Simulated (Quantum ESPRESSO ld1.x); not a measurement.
All-electron atom: Es XLII in [Kr] 4d10 4f11.75 5p0.25 (fractional occupations, a model configuration). Method: Dirac Kohn-Sham, Slater X-alpha with alpha = 1, spin-unpolarised, spherical densities, point nucleus; open shells are shared between the two j in proportion to 2j + 1; computed with ld1.x of Quantum ESPRESSO 7.5.

Radial electron density D(r) = 4 pi r^2 rho(r):

| r (bohr) | D(r) (e/bohr) |
|---|---|
| 0.0006548 | 21.14 |
| 0.0007502 | 25.03 |
| 0.0008527 | 29.27 |
| 0.0009691 | 34.12 |
| 0.001101 | 39.66 |
| 0.001252 | 45.92 |
| 0.001434 | 53.42 |
| 0.00163 | 61.30 |
| 0.001853 | 69.96 |
| 0.002106 | 79.36 |
| 0.002393 | 89.42 |
| 0.00272 | 99.96 |
| 0.003116 | 111.5 |
| 0.003542 | 122.2 |
| 0.004025 | 132.6 |
| 0.004575 | 142.0 |
| 0.0052 | 150.0 |
| 0.005957 | 156.4 |
| 0.006771 | 160.0 |
| 0.007696 | 161.0 |
| 0.008746 | 159.4 |
| 0.009941 | 155.5 |
| 0.01139 | 149.8 |
| 0.01294 | 144.3 |
| 0.01471 | 140.2 |
| 0.01672 | 139.2 |
| 0.019 | 142.5 |
| 0.02177 | 151.2 |
| 0.02475 | 163.3 |
| 0.02812 | 176.9 |
| 0.03196 | 188.4 |
| 0.03633 | 194.5 |
| 0.04129 | 192.8 |
| 0.04731 | 183.1 |
| 0.05377 | 170.4 |
| 0.06111 | 160.4 |
| 0.06945 | 158.6 |
| 0.07894 | 166.6 |
| 0.09044 | 180.7 |
| 0.1028 | 189.9 |
| 0.1168 | 186.4 |
| 0.1328 | 168.2 |
| 0.1509 | 142.9 |
| 0.1729 | 122.0 |
| 0.1965 | 116.9 |
| 0.2233 | 123.6 |
| 0.2538 | 130.7 |
| 0.2885 | 126.0 |
| 0.3305 | 103.9 |
| 0.3756 | 73.34 |
| 0.4269 | 43.58 |
| 0.4852 | 21.69 |
| 0.5515 | 9.065 |
| 0.6268 | 3.237 |
| 0.7181 | 0.9447 |
| 0.8162 | 0.2661 |
| 0.9276 | 0.06538 |
| 1.054 | 0.01290 |
| 1.198 | 0.001864 |
| 1.373 | 0.0001549 |

D(r) has 4 maxima, at r = 0.00757, 0.0378, 0.106, 0.260 bohr, and minima at 0.0162, 0.0667, 0.192 bohr, inside which lie 2.11, 10.84, 30.55 electrons.

Cost: the run behind this took 0.84 s on one thread (processor not recorded).
